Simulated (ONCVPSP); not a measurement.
## neodymium (Nd): what ONCVPSP 4.0.1 does with a changed input

Command:

```bash
oncvpsp.x < Nd.dat > Nd.out
```

Input:

```
# ATOM AND REFERENCE CONFIGURATION
# atsym  z   nc   nv     iexc    psfile
  Nd 60.00    9    3        3      upf
#
#   n    l    f
    1    0    2.00
    2    0    2.00
    2    1    6.00
    3    0    2.00
    3    1    6.00
    3    2   10.00
    4    0    2.00
    4    1    6.00
    4    2   10.00
    4    3    4.00
    5    0    2.00
    5    1   15.00
#
# PSEUDOPOTENTIAL AND OPTIMIZATION
# lmax
    3
#
#   l,   rc,      ep,       ncon, nbas, qcut
    0    2.50    0.00    4    9    5.50
    1    2.90    0.00    4    8    5.90
    2    2.60    0.35    4    8    3.40
    3    1.05    0.00    3    7   13.90
#
# LOCAL POTENTIAL
# lloc, lpopt,  rc(5),   dvloc0
    4    5    0.65    3.00
#
# VANDERBILT-KLEINMAN-BYLANDER PROJECTORs
# l, nproj, debl
    0    2    2.10
    1    2    1.50
    2    1    3.80
    3    3    1.20
#
# MODEL CORE CHARGE
# icmod, fcfact, rcfact
    3    5.50    1.60
#
# LOG DERIVATIVE ANALYSIS
# epsh1, epsh2, depsh
   -3.00    5.00    0.02
#
# OUTPUT GRID
# rlmax, drl
    6.00    0.01
#
# TEST CONFIGURATIONS
# ncnf
    4
# nvcnf
#   n    l    f
    4
    4    3    4.00
    5    0    2.00
    5    1    6.00
    6    0    2.00
#
    4
    4    3    4.00
    5    0    2.00
    5    1    6.00
    6    0    1.00
#
    3
    4    3    3.00
    5    0    2.00
    5    1    6.00
#
    4
    4    3    4.00
    5    0    1.00
    5    1    6.00
    6    0    2.00
#
```

This is an input that runs to its end, with one change: occupation of the last valence shell set to 15.00. The unchanged file is no sound one. Note: ghosts flagged at negative energy: s at -681.8 eV, p at -309.5 eV, d at -85.4 eV; GHOST(+) flagged for s at 37.2 eV. A true bound ghost makes a file unfit for plane-wave use.

Question: How does the run end?

Answer: The program refuses the input: "test_data: reference configuration is negative ion".

```
ONCVPSP  (Optimized Norm-Conservinng Vanderbilt PSeudopotential)
scalar-relativistic version 4.0.1

test_data: reference configuration is negative ion
ERROR: test_data found   1 ERROR; stopping
```
